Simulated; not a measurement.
Values are calculated unless marked as measured or tabulated.
All-electron atom: Md4+ in [Xe] 4f14 5d10 5f11.5 6s1.5 6p6 (fractional occupations, a model configuration).

Code: a radial shooting solver on a logarithmic mesh with Libxc functionals. Model: scalar-relativistic Kohn-Sham, TASK exchange with Perdew-Wang LDA correlation, spin-polarised, spherical densities, finite nucleus; open shells are filled with parallel spins first (spin-orbit coupling, left out, can overturn this in heavy ions); meta-GGA in the generalised Kohn-Sham scheme; Fermi nuclear charge, rms radius 5.89 fm (estimated from 0.836 A^(1/3) + 0.57 fm).

Energy parts (hartree):
| part | energy |
|---|---|
| total | -35606.1853 |
| kinetic | 43752.3473 |
| electron-nucleus | -91717.0429 |
| Hartree | 12913.5967 |
| exchange-correlation | -555.0864 |

Orbitals (lengths in bohr, moments of r in powers of bohr; r(90%) holds 90 % of the orbital's charge):
[
 {"orbital": "1s up", "occ.": "1", "eigenvalue (hartree)": "-5381.345", "r(90%)": "0.0221"},
 {"orbital": "1s down", "occ.": "1", "eigenvalue (hartree)": "-5381.343", "r(90%)": "0.0221"},
 {"orbital": "2s up", "occ.": "1", "eigenvalue (hartree)": "-1047.423", "r(90%)": "0.0778"},
 {"orbital": "2s down", "occ.": "1", "eigenvalue (hartree)": "-1047.421", "r(90%)": "0.0778"},
 {"orbital": "2p up", "occ.": "3", "eigenvalue (hartree)": "-838.3143", "r(90%)": "0.0780"},
 {"orbital": "2p down", "occ.": "3", "eigenvalue (hartree)": "-838.3124", "r(90%)": "0.0780"},
 {"orbital": "3s up", "occ.": "1", "eigenvalue (hartree)": "-274.1121", "r(90%)": "0.189"},
 {"orbital": "3s down", "occ.": "1", "eigenvalue (hartree)": "-274.0896", "r(90%)": "0.189"},
 {"orbital": "3p up", "occ.": "3", "eigenvalue (hartree)": "-217.1602", "r(90%)": "0.202"},
 {"orbital": "3p down", "occ.": "3", "eigenvalue (hartree)": "-217.1358", "r(90%)": "0.202"},
 {"orbital": "3d up", "occ.": "5", "eigenvalue (hartree)": "-174.5777", "r(90%)": "0.191"},
 {"orbital": "3d down", "occ.": "5", "eigenvalue (hartree)": "-174.5578", "r(90%)": "0.191"},
 {"orbital": "4s up", "occ.": "1", "eigenvalue (hartree)": "-75.09977", "r(90%)": "0.393"},
 {"orbital": "4s down", "occ.": "1", "eigenvalue (hartree)": "-75.08418", "r(90%)": "0.393"},
 {"orbital": "4p up", "occ.": "3", "eigenvalue (hartree)": "-56.50566", "r(90%)": "0.433"},
 {"orbital": "4p down", "occ.": "3", "eigenvalue (hartree)": "-56.49234", "r(90%)": "0.433"},
 {"orbital": "4d up", "occ.": "5", "eigenvalue (hartree)": "-40.21445", "r(90%)": "0.458"},
 {"orbital": "4d down", "occ.": "5", "eigenvalue (hartree)": "-40.19898", "r(90%)": "0.458"},
 {"orbital": "4f up", "occ.": "7", "eigenvalue (hartree)": "-23.82574", "r(90%)": "0.459"},
 {"orbital": "4f down", "occ.": "7", "eigenvalue (hartree)": "-23.80152", "r(90%)": "0.459"},
 {"orbital": "5s up", "occ.": "1", "eigenvalue (hartree)": "-18.82439", "r(90%)": "0.786"},
 {"orbital": "5s down", "occ.": "1", "eigenvalue (hartree)": "-18.76461", "r(90%)": "0.785"},
 {"orbital": "5p up", "occ.": "3", "eigenvalue (hartree)": "-12.82828", "r(90%)": "0.900"},
 {"orbital": "5p down", "occ.": "3", "eigenvalue (hartree)": "-12.75111", "r(90%)": "0.899"},
 {"orbital": "5d up", "occ.": "5", "eigenvalue (hartree)": "-7.18033", "r(90%)": "1.06"},
 {"orbital": "5d down", "occ.": "5", "eigenvalue (hartree)": "-7.08617", "r(90%)": "1.06"},
 {"orbital": "5f up", "occ.": "7", "eigenvalue (hartree)": "-1.97167", "r(90%)": "1.54"},
 {"orbital": "5f down", "occ.": "4.5", "eigenvalue (hartree)": "-1.86866", "r(90%)": "1.57"},
 {"orbital": "6s up", "occ.": "1", "eigenvalue (hartree)": "-4.12878", "r(90%)": "1.71"},
 {"orbital": "6s down", "occ.": "0.5", "eigenvalue (hartree)": "-4.03956", "r(90%)": "1.72"},
 {"orbital": "6p up", "occ.": "3", "eigenvalue (hartree)": "-2.61685", "r(90%)": "2.08"},
 {"orbital": "6p down", "occ.": "3", "eigenvalue (hartree)": "-2.55463", "r(90%)": "2.11"}
]

The highest occupied level is 5f down at -50.849 eV. The electron density at the nucleus is 1.505e+07 e/bohr^3 (large components only). The density falls to 0.001 e/bohr^3 at r = 3.09 bohr.

Empty levels of this run are not shown, since the potential may be unsettled where no density lies.

Timing: the calculation behind this took 0.47 s of wall time on one thread (processor not recorded).
